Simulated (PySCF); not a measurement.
Here is a job for PySCF.
```python
from pyscf import gto, scf, dft

mol = gto.Mole()
mol.atom = '''
    Si    1.58554558   -0.29465325    0.09305373
    O    -0.00374610   -0.02898376   -0.03187953
    Si   -1.58414102    0.30551525   -0.08108531
    H     1.99636140   -0.92391127   -1.16028168
    H     2.22242187    1.00620543    0.29041493
    H     1.77723671   -1.17669751    1.24269936
    H    -2.21375802   -0.47470673    0.98249776
    H    -2.04757203   -0.09473461   -1.40797725
    H    -1.72438507    1.74364671    0.14012516
'''
mol.basis = 'def2-svp'
mol.verbose = 3
mol.build()

mf = dft.RKS(mol)
mf.xc = 'revpbe'
mf.kernel()
```

Problem. What does this run give for the HOMO energy, nuclear repulsion energy, HOMO-LUMO gap, Mulliken (on the basis functions themselves) charges in atom order?

Solution. 
```json
{
 "HOMO energy": "-6.95 eV",
 "nuclear_repulsion_energy": "159.8780 Eh",
 "HOMO-LUMO gap": "6.58 eV",
 "Mulliken (on the basis functions themselves) charges in atom order": "Si1 0.54, O2 -0.47, Si3 0.54, H4 -0.10, H5 -0.10, H6 -0.10, H7 -0.10, H8 -0.10, H9 -0.10"
}
```
